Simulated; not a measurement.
Born–Oppenheimer molecular dynamics of FGe2H5 (8 atoms, charge 0, multiplicity 1). It goes on from the last frame of an earlier run, with new velocities.

All numbers below come from an electronic-structure code, RKS B3LYP/def2-SVP.

| Item | Value |
| --- | --- |
| ensemble | NVE (velocity Verlet) |
| time step | 0.5 fs |
| steps asked | 150 |
| starting velocities drawn for | 200 K |
| masses | H 3.016 u |
| seed | 987581 |

Frames 2.5 fs apart, positions in Å, forces in eV/Å.

Velocities at 20 fs (Å/ps):

```
Ge 0.65 0.38 0.33
F 0.80 3.71 2.36
H -16.15 -1.48 6.94
H 10.37 8.11 0.11
Ge -0.60 -1.23 -0.66
H 3.17 7.11 -11.38
H -10.42 -4.89 8.74
H 6.91 -11.76 -11.33
```

```xyz
8
Properties=species:S:1:pos:R:3:forces:R:3 time_fs=20 energy_less_start_eV=-0.063 T=281
Ge -0.018 -0.093 0.051 1.17 0.78 -0.86
F 0.497 -0.160 1.733 -0.14 -0.12 -0.12
H 1.349 0.320 -0.787 -1.15 -0.41 0.72
H -1.024 1.089 -0.062 0.11 -0.06 0.12
Ge -1.095 -2.133 -0.731 0.27 -0.14 0.81
H -2.420 -2.252 0.044 -0.08 -0.07 -0.10
H -1.322 -2.004 -2.219 -0.14 0.05 -0.52
H -0.212 -3.360 -0.431 -0.04 -0.02 -0.05
8
Properties=species:S:1:pos:R:3:forces:R:3 time_fs=22.5 energy_less_start_eV=-0.106 T=336
Ge -0.016 -0.091 0.052 0.73 0.64 -0.49
F 0.499 -0.151 1.739 -0.17 -0.14 -0.22
H 1.299 0.312 -0.763 -0.57 -0.29 0.40
H -0.998 1.109 -0.060 0.02 -0.09 0.12
Ge -1.097 -2.136 -0.732 0.78 -0.36 0.89
H -2.414 -2.235 0.015 -0.37 -0.16 0.16
H -1.349 -2.015 -2.203 -0.13 0.11 -0.80
H -0.196 -3.388 -0.460 -0.29 0.31 -0.06
8
Properties=species:S:1:pos:R:3:forces:R:3 time_fs=25 energy_less_start_eV=-0.099 T=328
Ge -0.013 -0.089 0.052 -0.08 0.37 0.10
F 0.500 -0.142 1.744 -0.18 -0.17 -0.30
H 1.238 0.299 -0.732 0.37 -0.06 -0.15
H -0.970 1.126 -0.057 -0.08 -0.11 0.11
Ge -1.097 -2.140 -0.733 1.04 -0.45 0.68
H -2.415 -2.221 -0.010 -0.55 -0.23 0.35
H -1.379 -2.025 -2.203 -0.07 0.13 -0.75
H -0.185 -3.410 -0.490 -0.45 0.51 -0.04
8
Properties=species:S:1:pos:R:3:forces:R:3 time_fs=27.5 energy_less_start_eV=-0.028 T=236
Ge -0.011 -0.087 0.052 -1.08 0.03 0.79
F 0.501 -0.134 1.748 -0.19 -0.20 -0.35
H 1.185 0.285 -0.704 1.48 0.23 -0.82
H -0.945 1.142 -0.051 -0.19 -0.10 0.10
Ge -1.097 -2.144 -0.733 0.93 -0.38 0.28
H -2.426 -2.212 -0.029 -0.51 -0.27 0.40
H -1.410 -2.032 -2.217 0.05 0.13 -0.41
H -0.184 -3.423 -0.520 -0.49 0.56 0.01
8
Properties=species:S:1:pos:R:3:forces:R:3 time_fs=30 energy_less_start_eV=0.035 T=155
Ge -0.009 -0.085 0.053 -1.65 -0.18 1.20
F 0.501 -0.126 1.751 -0.18 -0.23 -0.37
H 1.160 0.275 -0.691 2.13 0.39 -1.21
H -0.923 1.156 -0.042 -0.27 -0.09 0.08
Ge -1.097 -2.148 -0.733 0.45 -0.18 -0.13
H -2.448 -2.209 -0.040 -0.26 -0.28 0.32
H -1.440 -2.036 -2.240 0.18 0.13 0.04
H -0.192 -3.424 -0.551 -0.40 0.44 0.08
8
Properties=species:S:1:pos:R:3:forces:R:3 time_fs=32.5 energy_less_start_eV=0.006 T=193
Ge -0.009 -0.083 0.055 -1.26 -0.09 0.97
F 0.500 -0.120 1.753 -0.17 -0.25 -0.37
H 1.176 0.272 -0.702 1.75 0.26 -0.97
H -0.906 1.167 -0.033 -0.30 -0.09 0.05
Ge -1.095 -2.152 -0.733 -0.21 0.13 -0.43
H -2.474 -2.210 -0.044 0.10 -0.27 0.18
H -1.467 -2.037 -2.261 0.31 0.13 0.42
H -0.208 -3.417 -0.580 -0.21 0.18 0.16
8
Properties=species:S:1:pos:R:3:forces:R:3 time_fs=35 energy_less_start_eV=-0.046 T=259
Ge -0.009 -0.082 0.057 -0.26 0.18 0.31
F 0.499 -0.114 1.753 -0.14 -0.27 -0.33
H 1.226 0.275 -0.732 0.69 -0.03 -0.32
H -0.895 1.177 -0.022 -0.30 -0.09 0.01
Ge -1.094 -2.156 -0.733 -0.85 0.50 -0.59
H -2.499 -2.217 -0.046 0.43 -0.25 0.05
H -1.487 -2.036 -2.275 0.38 0.13 0.65
H -0.228 -3.406 -0.606 0.05 -0.17 0.23
8
Properties=species:S:1:pos:R:3:forces:R:3 time_fs=37.5 energy_less_start_eV=-0.028 T=236
Ge -0.010 -0.079 0.060 0.67 0.40 -0.34
F 0.498 -0.109 1.753 -0.11 -0.28 -0.27
H 1.290 0.276 -0.767 -0.33 -0.27 0.30
H -0.891 1.185 -0.011 -0.25 -0.11 -0.03
Ge -1.094 -2.160 -0.734 -1.31 0.82 -0.60
H -2.515 -2.230 -0.046 0.64 -0.22 -0.03
H -1.500 -2.033 -2.276 0.41 0.14 0.69
H -0.246 -3.399 -0.628 0.29 -0.49 0.28
8
Properties=species:S:1:pos:R:3:forces:R:3 time_fs=40 energy_less_start_eV=0.030 T=162
Ge -0.010 -0.077 0.063 1.22 0.49 -0.78
F 0.496 -0.104 1.751 -0.08 -0.28 -0.19
H 1.348 0.273 -0.798 -0.99 -0.39 0.70
H -0.891 1.191 -0.001 -0.20 -0.13 -0.06
Ge -1.094 -2.163 -0.735 -1.42 0.96 -0.46
H -2.519 -2.246 -0.046 0.68 -0.19 -0.03
H -1.505 -2.026 -2.263 0.38 0.16 0.54
H -0.260 -3.401 -0.644 0.41 -0.62 0.30
8
Properties=species:S:1:pos:R:3:forces:R:3 time_fs=42.5 energy_less_start_eV=0.060 T=123
Ge -0.010 -0.074 0.065 1.44 0.48 -1.03
F 0.494 -0.101 1.750 -0.04 -0.28 -0.09
H 1.386 0.262 -0.815 -1.32 -0.41 0.88
H -0.895 1.195 0.009 -0.14 -0.16 -0.10
Ge -1.096 -2.165 -0.737 -1.15 0.83 -0.18
H -2.509 -2.266 -0.048 0.56 -0.16 0.02
H -1.502 -2.017 -2.240 0.29 0.19 0.21
H -0.265 -3.415 -0.654 0.36 -0.49 0.28
8
Properties=species:S:1:pos:R:3:forces:R:3 time_fs=45 energy_less_start_eV=0.042 T=146
Ge -0.008 -0.071 0.066 1.39 0.38 -1.12
F 0.492 -0.099 1.747 0.00 -0.28 0.02
H 1.399 0.242 -0.814 -1.38 -0.35 0.90
H -0.902 1.195 0.016 -0.08 -0.17 -0.12
Ge -1.099 -2.167 -0.738 -0.57 0.51 0.18
H -2.489 -2.290 -0.048 0.30 -0.15 0.14
H -1.493 -2.003 -2.213 0.17 0.21 -0.24
H -0.264 -3.439 -0.658 0.18 -0.15 0.24
8
Properties=species:S:1:pos:R:3:forces:R:3 time_fs=47.5 energy_less_start_eV=-0.007 T=209
Ge -0.005 -0.068 0.066 1.10 0.20 -1.05
F 0.489 -0.097 1.745 0.03 -0.27 0.13
H 1.384 0.216 -0.795 -1.18 -0.24 0.75
H -0.910 1.192 0.021 -0.04 -0.17 -0.14
Ge -1.102 -2.168 -0.740 0.12 0.16 0.52
H -2.462 -2.316 -0.046 -0.04 -0.14 0.28
H -1.482 -1.986 -2.191 0.04 0.23 -0.66
H -0.259 -3.465 -0.658 -0.02 0.22 0.18
```

Of the whole run (75 fs, mean temperature of the second half 195 K): The conserved energy stayed within 0.039 meV per atom of its start (net change 0.0096 meV per atom), so the integration is sound. A run of 0.075 ps of so small a system gives no equilibrium averages.

Time of the run: 5.1 min on 2 threads of Arm Neoverse V2, on a shared host, peak memory 0.24 GiB.
